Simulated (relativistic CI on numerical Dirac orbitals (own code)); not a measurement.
**No C: sensitivity of the levels to the model**

Base calculation: Dirac-Coulomb-Breit CI, separate exchange-only KLI orbitals for each configuration, model QED (radiative potential, 1s self-energy scaled to tabulated hydrogen-like ionisation energies), unscaled Slater integrals.

Configurations in the expansion (outside the closed core 1s2): 2s, 2p, 3s, 3p, 3d, 4s, 4p, 4d, 4f, 5s, 5p, 5d, 5f, 5g. Levels of other configurations are missing.

Variants: (1) QED terms removed. Shifts of the energy above 2s 2S_1/2, in eV, for the lowest level and the first level of each name with at least 55 % of one term (blank where a level changes its place among those of its configuration and J or its character, or is not in the variant):

```tsv
Level	Base	Δ(1)
2s 2S_1/2	0.0	0.0
2p 2P°_1/2	329.2	+54.8
2p 2P°_3/2	7366.9	+57.8
3s 2S_1/2	24578.6	+53.3
3p 2P°_1/2	24659.5	+69.7
3p 2P°_3/2	26765.5	+69.8
3d 2D_3/2	26773.8	+74.5
3d 2D_5/2	27267.4	+73.6
4s 2S_1/2	32820.7	+66.0
4p 2P°_1/2	32851.9	+72.7
4p 2P°_3/2	33726.4	+72.6
4d 2D_3/2	33730.3	+74.5
4f 2F°_5/2	33940.5	+74.8
4d 2D_5/2	33940.9	+74.2
```

At this charge energies of transitions that change n are usually good to better than 1 %, and those within a shell (Δn = 0) to a few per cent.

Ionisation energy from the two ground configurations alone: base 42614.4 eV; QED terms removed 42689.3 eV. The NIST ASD value (theoretical) is 42632 eV.

Of two timed runs behind this, the shorter took 0.12 s of wall time and the longer 0.41 s, on one thread (processor not recorded).
